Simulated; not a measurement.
Reactions of `[SiH3]C1CO1`.

Program: an electronic-structure code. Geometries: PBE0-D4/def2-TZVP. ΔE: electronic, gas phase. CCSD(T)/CBS adds triple-zeta CCSD(T) − MP2 to the extrapolated MP2 energy (def2 sets, frozen cores). This one scheme is used for every species, atoms too. Functionals use def2-TZVPP. B3LYP here is the variant with VWN-RPA as its local correlation; programs differ in this. Open shells (•) are unrestricted, without spin–orbit coupling. Spin–orbit coupling would lower the free atoms: a little for C, O, Si. Bonds to Br, Ga are less sure, by a few kJ/mol each and by 10 to 20 or more in all where they break to atoms, as the def2 sets lack core-valence functions. Scalar relativity is left out up to krypton. One conformer a species, not always the lowest.

```
                                                            reaction  B3LYP-D4 (kJ/mol)  ωB97M-V (kJ/mol)
                 `[SiH3]C1CO1` + `FCOCF` → `FCOC(F)[SiH3]` + `C1CO1`                 17                17
                   `[SiH3]C1CO1` + `O[SiH3]` → `[SiH3]OC1CO1` + SiH₄                 29                30
                              `[SiH3]C1CO1` + HCl → `ClC1CO1` + SiH₄                 35                37
                                  `[SiH3]C1CO1` → `C1CO1` + `[SiH2]`                221               221
                                      `[SiH3]C1CO1` → `CC(=O)[SiH3]`               -107               -95
                              `[SiH3]C1CO1` → 2 C• + 6 H• + O• + Si•               3588              3604
     `[SiH3]C1CO1` + `C=C[SiH](C)O` → `C=C[SiH](C)O[SiH3]` + `C1CO1`               -121              -116
    `[SiH3]C1CO1` + `[OH][GaH][Br]` → `[SiH3][O][GaH][Br]` + `C1CO1`               -110              -107
`[SiH3]C1CO1` + `C[CH2][AlH][OH]` → `C[CH2][AlH][O][SiH3]` + `C1CO1`               -123              -119
                 `[SiH3]C1CO1` + `CC(N)N` → `CC(N)N[SiH3]` + `C1CO1`                -58               -56
```

Question: Give the CCSD(T)/CBS values in the same order. (An estimate is asked.)

Answer: The calculation gave: 19, 37, 41, 226, -97, 3593, -118, -109, -120, -54 kJ/mol.

Largest T1 diagnostic: 0.015, for `CC(=O)[SiH3]`.

Wall times of runs on species here (2 to 16 atoms): PBE0-D4/def2-TZVPP single point (19 runs), 0.2 to 8 s each on 2 to 4 threads, plus one NVIDIA H100 GPU for one of the runs; PBE0-D4/def2-TZVP vibrational analysis (16 runs), 0.9 s to 7.6 min each on 2 to 4 threads, plus one NVIDIA H100 GPU for one of the runs. They ran on various AMD EPYC, Arm Neoverse and Intel Xeon processors (where recorded). Some hosts and some GPUs were shared, so the times are rough. The program was a development build.
